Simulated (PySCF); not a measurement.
Task: Write Cartesian coordinates for InChI=1S/C9H9N/c1-4-9(7-10)6-5-8(2)3/h1,6H,2,5H2,3H3/b9-6- as optimised with PBE0-D3(BJ)/def2-SVP.

Result: 
```
atom  x, y, z in Å
C1     3.9280    1.1755    1.3605
C2     2.9422    0.6466    0.8942
C3     1.7840    0.0256    0.3319
C4     1.8362   -0.3061   -1.0671
N5     1.8561   -0.5708   -2.1955
C6     0.6709   -0.2439    1.0560
C7    -0.5803   -0.8612    0.5312
C8    -1.7113    0.1473    0.4815
C9    -2.7592    0.0533    1.3067
C10   -1.5680    1.2345   -0.5389
H11    4.8035    1.6426    1.7731
H12    0.6803    0.0501    2.1102
H13   -0.8668   -1.6954    1.1913
H14   -0.4037   -1.2727   -0.4762
H15   -3.5762    0.7792    1.2706
H16   -2.8407   -0.7550    2.0389
H17   -0.6415    1.8109   -0.3800
H18   -1.4981    0.8098   -1.5543
H19   -2.4161    1.9318   -0.5105
```

Any rigid rotation of these coordinates is as good. Atoms count from 1 in this order. Of the pairs four or more bonds apart, C4···H14 is among the closest relative to their van der Waals radii: 2.51 Å, 87 % of the sum of Bondi's values. The 8 C–C bonds span 1.212 Å (C1≡C2, drawn triple) to 1.516 Å (C7–C8, drawn single), a spread of 0.304 Å.

Bonds between heavy atoms (Å): C1≡C2 1.212, C2–C3 1.429, C3–C4 1.439, C4≡N5 1.159, C3=C6 1.355, C6–C7 1.491, C7–C8 1.516, C8=C9 1.337, C8–C10 1.498.

Method used: PBE0-D3(BJ)/def2-SVP geometry optimisation, gas phase (PySCF 2.14.0).

Point group: C1 (no symmetry element, even within 0.4 Å). Whether it is a minimum is left open (no frequencies). The numbers are those of one conformer (C3–C6–C7–C8 -109°, C6–C7–C8–C9 -111°).

The run took 2.8 min wall on an Arm Neoverse V1 with one thread, no GPU (shared host). That covers the optimisation of the geometry.
